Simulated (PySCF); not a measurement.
The aim was a calculation of BO, charge +1, singlet, geometry from GFN2-xTB (a state made from the parent by changing its charge) with PySCF with PBE0/cc-pVDZ.

Here is a job for PySCF.
```python
from pyscf import gto, scf, dft

mol = gto.Mole()
mol.atom = '''
    B    -0.00000000   -0.00000000   -0.70456548
    O     0.00000000    0.00000000    0.44035342
'''
mol.basis = 'cc-pvdz'
mol.charge = 1
mol.verbose = 4
mol.build()

mf = dft.RKS(mol)
mf = mf.define_xc_('0.25*HF + 0.75*PBE, PBE', xctype='GGA')
mf.kernel()
```

Output, abridged:

```
PySCF version 2.14.0

[INPUT] verbose = 4
[INPUT] num. atoms = 2
[INPUT] num. electrons = 12
[INPUT] charge = 1
[INPUT] spin (= nelec alpha-beta = 2S) = 0
[INPUT] symmetry False subgroup None
[INPUT] Mole.unit = angstrom
[INPUT] Symbol           X                Y                Z      unit          X                Y                Z       unit  Magmom
[INPUT]  1 B      0.000000000000   0.000000000000  -0.704565480000 AA    0.000000000000   0.000000000000  -1.331435794023 Bohr   0.0
[INPUT]  2 O      0.000000000000   0.000000000000   0.440353420000 AA    0.000000000000   0.000000000000   0.832147361816 Bohr   0.0

nuclear repulsion = 18.4878496082124
number of shells = 10
number of NR pGTOs = 52
number of NR cGTOs = 28
basis = cc-pvdz
ecp = {}

******** <class 'pyscf.dft.rks.RKS'> ********
method = RKS
initial guess = minao
damping factor = 0
level_shift factor = 0
DIIS = <class 'pyscf.scf.diis.CDIIS'>
diis_start_cycle = 1
diis_space = 8
diis_damp = 0
SCF conv_tol = 1e-09
SCF conv_tol_grad = None
SCF max_cycles = 50
direct_scf = True
direct_scf_tol = 1e-13
XC library pyscf.dft.libxc version 7.1.2
    S. Lehtola, C. Steigemann, M. J. T. Oliveira, and M. A. L. Marques,  SoftwareX 7, 1–5 (2018)
XC functionals = LDA,VWN
    P. A. M. Dirac,  Math. Proc. Cambridge Philos. Soc. 26, 376 (1930)
    F. Bloch,  Z. Phys. 57, 545 (1929)
    S. H. Vosko, L. Wilk, and M. Nusair,  Can. J. Phys. 58, 1200 (1980)
radial grids:
    Treutler-Ahlrichs [JCP 102, 346 (1995); DOI:10.1063/1.469408] (M4) radial grids

becke partition: Becke, JCP 88, 2547 (1988); DOI:10.1063/1.454033
pruning grids: <function nwchem_prune>
grids dens level: 3
symmetrized grids: False
atomic radii adjust function: <function treutler_atomic_radii_adjust>
small_rho_cutoff = 0
Set gradient conv threshold to 3.16228e-05
Initial guess from minao.
tot grids = 28128
init E= -97.1072080449957
  HOMO = -0.317758167874572  LUMO = -0.161757485205326  gap/eV = 4.24499
cycle= 1 E= -96.3928518916048  delta_E= 0.714  |g|= 0.57  |ddm|= 1.75
  HOMO = -0.560413014975057  LUMO = -0.446025465907344  gap/eV = 3.11264
cycle= 2 E= -92.6469356669981  delta_E= 3.75  |g|= 3.48  |ddm|= 2.43
  HOMO = -0.621132979101101  LUMO = -0.554225572664425  gap/eV = 1.82064
cycle= 3 E= -96.5004129629384  delta_E= -3.85  |g|= 0.0562  |ddm|=  2.2
  HOMO = -0.602806960829864  LUMO = -0.55457861754544  gap/eV = 1.31236
cycle= 4 E= -96.4977122424449  delta_E= 0.0027  |g|= 0.127  |ddm|= 0.172
  HOMO = -0.60954161374657  LUMO = -0.559462555221042  gap/eV = 1.36272
cycle= 5 E= -96.5006622596952  delta_E= -0.00295  |g|= 0.0582  |ddm|= 0.0581
  HOMO = -0.610509173056072  LUMO = -0.557919004793659  gap/eV = 1.43105
cycle= 6 E= -96.5014774262941  delta_E= -0.000815  |g|= 0.00787  |ddm|= 0.0417
  HOMO = -0.611211249574008  LUMO = -0.558205025335108  gap/eV = 1.44237
cycle= 7 E= -96.5014886771961  delta_E= -1.13e-05  |g|= 0.00206  |ddm|= 0.00373
  HOMO = -0.611232890704962  LUMO = -0.558143533242817  gap/eV = 1.44463
cycle= 8 E= -96.5014896715108  delta_E= -9.94e-07  |g|= 3.78e-05  |ddm|= 0.0016
  HOMO = -0.611234378907155  LUMO = -0.558131773328381  gap/eV = 1.44500
cycle= 9 E= -96.5014896715949  delta_E= -8.41e-11  |g|= 5.61e-05  |ddm|= 0.000126
  HOMO = -0.611232293242317  LUMO = -0.558131853686655  gap/eV = 1.44494
cycle= 10 E= -96.501489672388  delta_E= -7.93e-10  |g|= 2.44e-06  |ddm|= 5.04e-05
  HOMO = -0.611232862761132  LUMO = -0.558131707235766  gap/eV = 1.44496
Extra cycle  E= -96.501489672344  delta_E= 4.4e-11  |g|= 1.43e-05  |ddm|= 1.13e-05
converged SCF energy = -96.501489672344
```

### Question
Diagnose this run.

### Answer
The hybrid was given through define_xc_ with an HF term. The run ends without an error, but the exact-exchange term is dropped: -96.50149 Eh against -99.42370 Eh for the correct input. Mend: mf.xc = 'pbe0'.
```diff
 mf = dft.RKS(mol)
-mf = mf.define_xc_('0.25*HF + 0.75*PBE, PBE', xctype='GGA')
+mf.xc = 'pbe0'
 mf.kernel()
```
